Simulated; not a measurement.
The numbers below are computed, except where a source is named.
Charge is removed step by step from the 2p up level of Np86+, starting from [He] 2s2 2p(up 3, down 0). Level of theory: scalar-relativistic Kohn-Sham, PBE, spin-polarised, spherical densities, point nucleus (a radial shooting solver on a logarithmic mesh with Libxc functionals).

| removed (e) | E - E(0) (eV) | eigenvalue (eV) | E minus straight line (eV) |
|---|---|---|---|
| 0 | 0.000 | -28181 | 0.000 |
| 0.1 | 2819.0 | -28225 | -20.222 |
| 0.2 | 5642.5 | -28270 | -35.942 |
| 0.3 | 8470.5 | -28315 | -47.164 |
| 0.4 | 11303.0 | -28360 | -53.890 |
| 0.5 | 14140.1 | -28405 | -56.122 |
| 0.6 | 16981.5 | -28450 | -53.863 |
| 0.7 | 19827.5 | -28494 | -47.118 |
| 0.8 | 22678 | -28539 | -35.890 |
| 0.9 | 25533 | -28584 | -20.182 |
| 1 | 28392 | -28628 | 0.000 |

Removing the whole electron costs 28392 eV by Delta-SCF, against 28181 eV from minus the eigenvalue at the starting occupation. Slater's transition state (half an electron removed) gives 28405 eV. Integrating minus the eigenvalue over the occupation (Janak's theorem) gives 28405 eV. In this scalar-relativistic scheme the density is built from large components alone, so the theorem holds only approximately. The mean slope of the eigenvalue, de/dn, is 448 eV per electron. Ionisation energy of Np86+ in the NIST Atomic Spectra Database: 27210 eV (theoretical).

Beside tabulated values, note that scalar-relativistic runs lack spin-orbit coupling.

Time and hardware: 11 timed runs behind this took 0.1 to 0.11 s of wall time each (median 0.1 s), on one thread (processor not recorded).
